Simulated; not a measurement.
Reaction (redistribution): `CCS[SiH3]` + `[NH2][Ge][Cl]` → `CCS[SiH2]Cl` + `[NH2][GeH]`

Program: an electronic-structure code. Geometries: PBE0-D4/def2-TZVP. ΔE: electronic, gas phase. CCSD(T)/CBS is the MP2 limit (def2-TZVPP, def2-QZVPP) plus CCSD(T) − MP2 in def2-TZVPP, frozen cores. This one scheme is used for every species. Functionals use def2-TZVPP. For Ge outer-core shells are correlated without core-valence functions, which leaves a few kJ/mol of doubt a bond. Scalar relativity is left out up to krypton. Each species was taken in one conformer, which may not be the lowest.

```csv
level,ΔE (kJ/mol)
r2SCAN-D4,36.1
ωB97M-V,33.1
```

Q: What does CCSD(T)/CBS give? (An estimate is asked.)

A: the program gave: +32.5 kJ/mol. The listed levels differ from it by 3.6, 0.6 kJ/mol.

Largest T1 diagnostic among the species: 0.015.

The D4 term adds −4.5 kJ/mol with B3LYP and −2.7 kJ/mol with PBE0; it sums over pairs of atoms, weighted by their polarisabilities, and B3LYP, whose exchange is more repulsive, gets the larger term. In def2-TZVPP, CCSD(T) changes the Hartree–Fock value by −7.7 kJ/mol (the triples alone add −0.3 kJ/mol) and MP2 changes it by −7.1 kJ/mol.

B3LYP here is the variant with VWN-RPA as its local correlation; programs differ in this.

CCSD(T)/CBS has its own doubt, a few kJ/mol and more with outer-core shells, so smaller differences from it don't rank the levels.

Wall-clock times of runs on species here (5 to 12 atoms): B97M-V/def2-TZVPP single point (3 runs), 2.3 to 17 s each on 2 to 4 threads; CCSD(T)/def2-QZVPP single point (2 runs), 26 to 65 s each on 2 threads, plus one NVIDIA H100 GPU for one of the runs. The processor was AMD EPYC 7R43 (where recorded). Some hosts and some GPUs were shared with other jobs. The program was a development build.
